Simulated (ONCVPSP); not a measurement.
# Scattering properties, ONCV potential for aluminium (Al)

```
Element                 : aluminium
Generator               : ONCVPSP 4.0.1
Type                    : optimised norm-conserving Vanderbilt (ONCV)
Functional              : PBE
Relativity              : scalar-relativistic
Frozen core             : [Ne]
Valence charge          : 3
Reference configuration : 3s1 (charge +2)
Partial waves           : 3s: rc 1.50 bohr, ncon 4, nbas 8, qcut 3.7 1/bohr, 2 projectors, debl 2.8 Ha; p scattering state at 0.02 Ha: rc 1.25 bohr, ncon 4, nbas 7, qcut 5.9 1/bohr, 2 projectors, debl 3.3 Ha; d scattering state at 0.05 Ha: rc 1.30 bohr, ncon 4, nbas 7, qcut 8.5 1/bohr, 1 projector
Local potential         : polynomial inside 0.90 bohr (lpopt 5, dvloc0 4 Ha)
Core correction         : Teter function fitted to the true core (icmod 2), fcfact 0.2
```

The phase is arctan(r·R′/R) of the radial function R(r), unwrapped; energies in Ha, scanned from -2 to 5 Ha. A pole is an energy at which the radial function vanishes at the test radius. The pseudo phase is shifted by a multiple of π to meet the all-electron one at the reference energy, and phase errors are pseudo minus all-electron; the curves can meet again beyond the range given. Levels narrower than the energy grid can be missing from the lists of poles.

Q: For each channel, where are the poles, and over which energies does the pseudopotential scatter like the atom?

A:

```tsv
channel	radius (bohr)	reference energy (Ha)	poles, all-electron	poles, pseudo	unbroken range about the reference energy with phases within 0.05 rad	phase error 1 Ha above the reference energy (rad)
s	1.53	-0.87	3.49	2.94, 4.36	below 3.0	-0.004
p	1.27	0.02	none	none	above -1.3	+0.006
d	1.32	0.05	4.25	4.35	the whole range	+0.001
```

Note: ghosts flagged at negative energy: p at -61.5 eV; GHOST(+) flagged for s at 85.4 eV. A true bound ghost makes a file unfit for plane-wave use.

Phases in the d channel:

```
E (Ha)  all-electron  pseudo
 -1.98         0.980   0.980
 -1.80         0.943   0.943
 -1.62         0.900   0.900
 -1.44         0.850   0.850
 -1.26         0.791   0.791
 -1.08         0.722   0.722
 -0.90         0.639   0.639
 -0.72         0.541   0.541
 -0.54         0.424   0.425
 -0.36         0.287   0.288
 -0.18         0.131   0.131
  0.00        -0.042  -0.042
  0.18        -0.221  -0.221
  0.36        -0.397  -0.397
  0.54        -0.560  -0.559
  0.72        -0.704  -0.703
  0.90        -0.828  -0.827
  1.08        -0.932  -0.931
  1.26        -1.020  -1.019
  1.44        -1.095  -1.093
  1.62        -1.158  -1.156
  1.80        -1.212  -1.210
  1.98        -1.259  -1.256
  2.16        -1.300  -1.297
  2.34        -1.335  -1.333
  2.52        -1.367  -1.364
  2.70        -1.396  -1.393
  2.88        -1.422  -1.418
  3.06        -1.446  -1.442
  3.24        -1.468  -1.463
  3.42        -1.489  -1.484
  3.60        -1.508  -1.502
  3.78        -1.527  -1.520
  3.96        -1.544  -1.537
  4.14        -1.561  -1.553
  4.32        -1.578  -1.568
  4.50        -1.594  -1.584
  4.68        -1.610  -1.599
  4.86        -1.626  -1.613
```

Timing: the ONCVPSP run behind this took 2.6 s (wall time) on one thread (processor not recorded).
